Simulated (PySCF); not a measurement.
CH4Si, charge -1, doublet, at a GFN2-xTB geometry (a state made from the parent by changing its charge; the spin is typed, not shown lowest); MP2/3-21G run with PySCF.

This input is right and runs as meant.

Input for PySCF:
```python
from pyscf import gto, scf, mp

mol = gto.Mole()
mol.atom = '''
    C    -1.160545   -0.042206    0.361801
    Si    0.557851    0.018464   -0.213228
    H    -1.786896    0.805471    0.041220
    H    -1.696400   -0.974873    0.123815
    H     1.378116   -1.094263    0.379246
    H     1.258529    1.258410    0.270099
'''
mol.basis = '3-21g'
mol.charge = -1
mol.spin = 1
mol.verbose = 4
mol.build()

mf = scf.UHF(mol)
mf.kernel()

pt = mp.MP2(mf)
pt.kernel()
print('E(MP2) = %.10f' % pt.e_tot)
```

It converges to -327.41379 Eh.

Edit:
```diff
 mol.atom = '''
-    C    -1.160545   -0.042206    0.361801
-    Si    0.557851    0.018464   -0.213228
-    H    -1.786896    0.805471    0.041220
-    H    -1.696400   -0.974873    0.123815
-    H     1.378116   -1.094263    0.379246
-    H     1.258529    1.258410    0.270099
+C    -1.16054452   -0.04220617    0.36180095
+Si    0.55785126    0.01846367   -0.21322761
+H    -1.78689558    0.80547116
+H    -1.69639970   -0.97487258    0.12381524
+H     1.37811625   -1.09426282    0.37924634
+H     1.25852856    1.25840994    0.27009922
 '''
```

Task: Predict the outcome of the edited job.

Result: The z coordinate of atom 3 was lost. The program stops before any SCF cycle: `ValueError: Coordinates error in H    -1.78689558    0.80547116`.

Edit:
```diff
 mol.atom = '''
-    C    -1.160545   -0.042206    0.361801
-    Si    0.557851    0.018464   -0.213228
-    H    -1.786896    0.805471    0.041220
-    H    -1.696400   -0.974873    0.123815
-    H     1.378116   -1.094263    0.379246
-    H     1.258529    1.258410    0.270099
+C    -1.16054452   -0.04220617    0.36180095
+Si    0.55785126    0.01846367   -0.21322761
+H    -1.78689558    0.80547116    0.04122007
+H    -1.69639970   -0.97487258    0.12381524
+H     1.37811625   -1.09426282    0.37924634
 '''
```

Task: What happens when this is run?

Result: The line of atom 6 (H) was lost. The program stops before any SCF cycle: `RuntimeError: Electron number 24 and spin 1 are not consistent`.

Edit:
```diff
 mol.spin = 1
+mol.unit = 'Bohr'
 mol.build()
```

Task: What happens when this is run?

Result: unit='Bohr' was typed over coordinates in ångström. The run ends without an error, but with the wrong result: -323.58920 Eh against -327.41379 Eh for the correct input (3.82 Eh). Signs: nuclear repulsion 93.64 Eh in place of 49.55 Eh; <S^2> 0.75 in place of 0.78; MP2 correlation energy -0.1396 Eh in place of -0.1412 Eh.

Edit:
```diff
 mol.atom = '''
-    C    -1.160545   -0.042206    0.361801
-    Si    0.557851    0.018464   -0.213228
-    H    -1.786896    0.805471    0.041220
-    H    -1.696400   -0.974873    0.123815
-    H     1.378116   -1.094263    0.379246
-    H     1.258529    1.258410    0.270099
+C    -2.19311130   -0.07975810    0.68370471
+Si    1.05418610    0.03489128   -0.40294179
+H    -3.37674326    1.52211989    0.07789464
+H    -3.20573083   -1.84224218    0.23397689
+H     2.60426228   -2.06785704    0.71667172
+H     2.37827430    2.37805014    0.51041355
 '''
```

Task: What happens when this is run?

Result: Coordinates in bohr were typed where the program reads ångström. The run doesn't converge: `SCF not converged.`.
